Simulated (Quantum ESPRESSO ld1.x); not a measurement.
Ra II, 87 electrons, occupied as [Rn] 7s1.

Calculated with ld1.x of Quantum ESPRESSO 7.5: non-relativistic Kohn-Sham, PBEsol, spin-unpolarised, spherical densities, point nucleus; relativity is left out, which matters for an element this heavy.

Energy parts (hartree):
| part | energy |
|---|---|
| total | -23093.041 |
| kinetic | 23087.691 |
| electron-nucleus | -54809.151 |
| Hartree | 9028.524 |
| exchange-correlation | -400.105 |

Orbitals (lengths in bohr, moments of r in powers of bohr; r(max) is where P^2 peaks; r(90%) holds 90 % of the orbital's charge):
| orbital | occ. | eigenvalue (hartree) | r(90%) | <1/r> | r(max) | <r^2> |
|---|---|---|---|---|---|---|
| 1s | 2 | -3364.1121 | 0.0305 | 87.43 | 0.01141 | 0.0003949 |
| 2s | 2 | -577.4426 | 0.110 | 20.69 | 0.06184 | 0.006086 |
| 2p | 6 | -557.7497 | 0.0980 | 20.73 | 0.04788 | 0.004474 |
| 3s | 2 | -142.8575 | 0.262 | 8.106 | 0.1677 | 0.03697 |
| 3p | 6 | -133.3200 | 0.254 | 8.069 | 0.1573 | 0.03380 |
| 3d | 10 | -115.4923 | 0.229 | 8.015 | 0.1228 | 0.02570 |
| 4s | 2 | -34.7457 | 0.553 | 3.631 | 0.3682 | 0.1695 |
| 4p | 6 | -30.4284 | 0.560 | 3.552 | 0.3654 | 0.1711 |
| 4d | 10 | -22.4031 | 0.573 | 3.393 | 0.3539 | 0.1725 |
| 4f | 14 | -11.3658 | 0.592 | 3.131 | 0.3042 | 0.1702 |
| 5s | 2 | -7.3354 | 1.16 | 1.641 | 0.7723 | 0.7519 |
| 5p | 6 | -5.7410 | 1.23 | 1.547 | 0.8012 | 0.8345 |
| 5d | 10 | -3.0108 | 1.44 | 1.332 | 0.8783 | 1.103 |
| 6s | 2 | -1.2389 | 2.67 | 0.6842 | 1.705 | 3.928 |
| 6p | 6 | -0.8220 | 3.07 | 0.5979 | 1.892 | 5.110 |
| 7s | 1 | -0.2564 | 6.73 | 0.2631 | 4.267 | 24.84 |

The highest occupied level is 7s at -6.977 eV. Virial ratio -V/T = 2.00023.

Time and hardware: the run behind this needed 0.67 s on one thread of Intel Xeon at 2.6 GHz. The host was shared, so the time is rough.
